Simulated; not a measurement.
Reactions of CH₅BFNO (`NBOCF`).

Isolated molecules relaxed with PBE0-D4/def2-TZVP; ΔE leaves out vibrations. CCSD(T)/CBS adds triple-zeta CCSD(T) − MP2 to the extrapolated MP2 energy (def2 sets, frozen cores). This one scheme is used for every species, atoms too. No spin–orbit coupling; open shells (•) take unrestricted orbitals. Spin–orbit coupling would lower the free atoms: a little for B, C, F, O. Bonds to Ge are less sure, by a few kJ/mol each and by 10 to 20 or more in all where they break to atoms, as the def2 sets lack core-valence functions. Scalar relativity is left out up to krypton. Each species was taken in one conformer, which may not be the lowest.

Q: Order these by ΔE at CCSD(T)/CBS, lowest first. (Best estimate.)
A. `NBOCF` + `OCB(O)O` → `OBOCF` + `NB(O)CO`
B. `NBOCF` + `CBO` → `BOCF` + `NCBO`
C. `NBOCF` + H₂ → `BN` + `OCF`
D. `NBOCF` + `C#C[SiH2]C[SiH3]` → `FCOB[SiH3]` + `C#C[SiH2]CN`
E. `NBOCF` + `[BH2][GeH2][SiH3]` → `[BH2][GeH2][BH]N` + `FCO[SiH3]`
F. `NBOCF` → B• + C• + F• + 5 H• + N• + O•
G. `NBOCF` + `PS` → `NBPS` + `OCF`
H. `NBOCF` + silanol → `FCOBO[SiH3]` + NH₃

A: H (-0.22 eV), A (+0.25 eV), E (+0.56 eV), C (+0.95 eV), G (+1.10 eV), B (+2.06 eV), D (+2.54 eV), F (+40.91 eV).

Largest T1 diagnostic: 0.014, for `FCOB[SiH3]`.

Wall-clock times of runs on species here (2 to 13 atoms): PBE0-D4/def2-TZVP relaxation (21 runs), 0.15 to 61 s each; PBE0-D4/def2-TZVP vibrational analysis (16 runs), 0.15 s to 3 min each. They ran on 2 to 4 threads of various AMD EPYC, Arm Neoverse and Intel Xeon processors (where recorded). Some hosts were shared with other jobs. The program was a development build.
